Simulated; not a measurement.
`B/C(Br)=C\F` + `OB1CO1` → `BOB1CO1` + `F/C=C/Br`  (ligand exchange at a B–C bond)

Computed with an electronic-structure code on PBE0-D4/def2-TZVP structures; ΔE is electronic, products minus reactants. CCSD(T)/CBS adds triple-zeta CCSD(T) − MP2 to the extrapolated MP2 energy (def2 sets, frozen cores). Double bonds are as drawn, so ΔE can hold a change between cis and trans. Functionals use def2-TZVPP. B3LYP here is the variant with VWN-RPA as its local correlation; programs differ in this. HSE06 is defined as in plane-wave codes. For Br outer-core shells are correlated without core-valence functions, which leaves a few kJ/mol of doubt a bond. Scalar relativity is left out up to krypton. Each species was taken in one conformer, which may not be the lowest.

Problem. Is it downhill or uphill in electronic energy at CCSD(T)/CBS, and by how much? (Best estimate.)

Solution. The program gave: Downhill: ΔE = -81.8 kJ/mol.

Problem. What do these levels give: BLYP-D4, r2SCAN-D4, B3LYP-D4, HSE06-D4, CAM-B3LYP-D4, ωB97X-V, r2SCAN0, CAM-B3LYP, SCS-MP2/def2-TZVPP, HF/def2-QZVPP, MP2/def2-QZVPP, HF/CBS(def2)? (Estimate.)

Solution. Computed: BLYP-D4 -77.2, r2SCAN-D4 -73.8, B3LYP-D4 -80.7, HSE06-D4 -73.3, CAM-B3LYP-D4 -85.7, ωB97X-V -81.0, r2SCAN0 -77.6, CAM-B3LYP -87.3, SCS-MP2/def2-TZVPP -83.5, HF/def2-QZVPP -97.9, MP2/def2-QZVPP -79.0, HF/CBS(def2) -98.1 kJ/mol.

Largest T1 diagnostic among the species: 0.015.

In def2-TZVPP, CCSD(T) changes the Hartree–Fock value by +14.5 kJ/mol (the triples alone add +3.1 kJ/mol) and MP2 changes it by +17.9 kJ/mol. From PBE to PBE0 (25 % exact exchange), in def2-TZVPP and without D4, ΔE moves by −4.2 kJ/mol.

Wall-clock times of runs on species here (6 to 9 atoms): BLYP-D4/def2-TZVPP single point (4 runs), 1.5 to 2.1 s each; B3LYP-D4/def2-TZVPP single point (4 runs), 2.3 to 3.9 s each; MP2/def2-QZVPP single point (4 runs), 10 to 23 s each; PBE0-D4/def2-TZVP vibrational analysis (4 runs), 60 s to 1.8 min each. They ran on 2 to 4 threads of various Arm Neoverse and Intel Xeon processors. The hosts were shared, and the program was a development build.
